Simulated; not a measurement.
Harmonic frequencies (cm⁻¹) at PBE0-D4/def2-TZVP from the program: 63, 156, 215, 262, 293, 339, 414, 438, 634, 719, 755, 825, 870, 886, 914, 953, 1076, 1100, 1264, 1355, 1468, 1565, 1664, 2237, 2987, 3077, 3523, 3603, 3605, 3712.

Each molecule was computed in one conformer, which needn't be the lowest.

(1) Which molecule is it?
A. `CO[CH2][AlH][OH]`
B. `C#C/C=C/C`
C. `CN[SiH](N)F`
D. `NC[SiH](N)F`

## Answers

(1) D.

Wall-clock times of runs on species here: PBE0-D4/def2-TZVP vibrational analysis (4 runs), 74 s to 3.4 min each. They ran on 2 to 4 threads of various AMD EPYC and Intel Xeon processors. Shared hosts; development build.
